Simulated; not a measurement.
Reactions of F₂H₄SSi₂, SMILES `F[SiH2]S[SiH2]F`.

Calculated with an electronic-structure code (gas phase, PBE0-D4/def2-TZVP geometries, no zero-point term in ΔE). CCSD(T)/CBS is the MP2 limit (def2-TZVPP, def2-QZVPP) plus CCSD(T) − MP2 in def2-TZVPP, frozen cores. This one scheme is used for every species, atoms too. Open shells (•) are unrestricted, without spin–orbit coupling. Each species was taken in one conformer, which may not be the lowest.

Problem. Order these by ΔE at CCSD(T)/CBS, lowest first. (An estimate is asked.)
A. `F[SiH2]S[SiH2]F` + `[OH]`• → `F[SiH]S[SiH2]F`• + H₂O
B. `F[SiH2]S[SiH2]F` → `F[SiH2][SiH](F)S`
C. `F[SiH2]S[SiH2]F` + H₂O → `O[SiH2]S[SiH2]F` + H–F
D. `F[SiH2]S[SiH2]F` + `[CH3][Al]([OH])[F]` → `C[SiH2]S[SiH2]F` + `[OH][Al]([F])[F]`
E. `F[SiH2]S[SiH2]F` → `F[SiH](F)S[SiH3]`
F. `F[SiH2]S[SiH2]F` + `C=C([SiH3])CCl` → `C=C(CCl)[SiH2]F` + `F[SiH2]S[SiH3]`
G. `F[SiH2]S[SiH2]F` + H• → `F[SiH]S[SiH2]F`• + H₂
H. `F[SiH2]S[SiH2]F` + H₂ → `F[SiH2]S[SiH3]` + H–F

Solution. A (-116.4 kJ/mol), G (-47.4 kJ/mol), D (-39.2 kJ/mol), E (-13.0 kJ/mol), F (+3.2 kJ/mol), C (+35.7 kJ/mol), B (+85.1 kJ/mol), H (+116.7 kJ/mol).

Largest T1 diagnostic: 0.014, for `F[SiH]S[SiH2]F`•.

Wall-clock times of runs on species here: PBE0-D4/def2-TZVP vibrational analysis (11 runs), 0.15 s to 8.5 min each. They ran on 2 to 4 threads of various AMD EPYC, Arm Neoverse and Intel Xeon processors (where recorded). Some shared hosts; development build.
